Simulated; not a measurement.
The table gives one normalised radial function P(r) = r R(r) of Ts in [Rn] 5f14 6d10 7s2 7p4 7d1 (r in bohr). Method: scalar-relativistic Kohn-Sham, exchange-only B88, spin-polarised, spherical densities, finite nucleus; open shells are filled with parallel spins first (spin-orbit coupling, left out, can overturn this in heavy ions); Fermi nuclear charge, rms radius 6.13 fm (estimated from 0.836 A^(1/3) + 0.57 fm); computed with a radial shooting solver on a logarithmic mesh with Libxc functionals.

r	P
0.0004298	0.0549
0.0006111	0.0650
0.000869	0.0753
0.001236	0.0852
0.001757	0.0929
0.002498	0.0959
0.003552	0.0902
0.005051	0.0710
0.007182	0.0337
0.01021	-0.0224
0.01452	-0.0866
0.02065	-0.1295
0.02936	-0.1054
0.04174	0.0119
0.05936	0.1556
0.0844	0.1464
0.121	-0.1006
0.172	-0.2388
0.2446	0.0775
0.3478	0.3293
0.4945	-0.1249
0.7031	-0.4806
0.9998	0.0997
1.422	0.8099
2.021	0.7899
2.874	0.3650
4.087	0.0849
5.811	0.0087
8.263	0.0003
11.75	0.0000
16.71	0.0000
23.75	0.0000

Which n and l does it have? It may be an empty orbital.

Answer. n = 7, l = 0: the number of nodes gives n - l - 1 = 6, the rise at small r (about r^(l+1), flatter next to the nucleus through relativity) gives l, and the extent must fit the shell. The curve is that of 7s down; the table hardly tells the two spins apart. 7s down: eigenvalue -26.926 eV, 6 radial nodes at r = 0.00898, 0.0406, 0.107, 0.230, 0.462, 0.960 bohr, <r> = 1.85 bohr, 90 % of the charge inside 2.63 bohr.

Timing: the calculation behind this took 0.32 s of wall time on one thread (processor not recorded).
